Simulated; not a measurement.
Results of a calculation; reference values are marked as such.
Correlation energies from several functionals, in hartree. Species: Mt4+ [Rn] 5f14 6d5; Ca [Ar] 4s2; No [Rn] 5f14 7s2; Rg [Rn] 5f14 6d10 7s1. Level of theory: non-relativistic Kohn-Sham, exchange-only LDA, spin-polarised, spherical densities, point nucleus (a radial shooting solver on a logarithmic mesh with Libxc functionals). Every spin shell is full or empty, so the densities are truly spherical. Functionals are evaluated on that one density, not self-consistently.

| functional | Mt4+ | Ca | No | Rg |
|---|---|---|---|---|
| PW92 | -11.598 | -1.5741 | -10.970 | -12.082 |
| VWN5 | -11.644 | -1.5811 | -11.012 | -12.129 |
| PZ | -11.609 | -1.5717 | -10.984 | -12.099 |
| Chachiyo | -11.482 | -1.5467 | -10.859 | -11.963 |
| LYP | -5.9013 | -0.83162 | -5.6494 | -6.1961 |
| P86 | -7.8305 | -0.88678 | -7.4012 | -8.2068 |
| OP (B88) | -5.8266 | -0.79503 | -5.5637 | -6.1156 |
| revTPSS | -7.0476 | -0.79664 | -6.6570 | -7.3881 |
| SCAN | -7.0546 | -0.77219 | -6.6880 | -7.4009 |
| r2SCAN | -7.0525 | -0.77956 | -6.6944 | -7.3993 |
| B95 | -8.8019 | -0.90909 | -8.2676 | -9.1853 |
| Tao-Mo | -6.8893 | -0.71437 | -6.4918 | -7.2164 |

Cost: 4 timed runs behind this needed 0.12 to 0.32 s of wall time each, on one thread (processor not recorded).
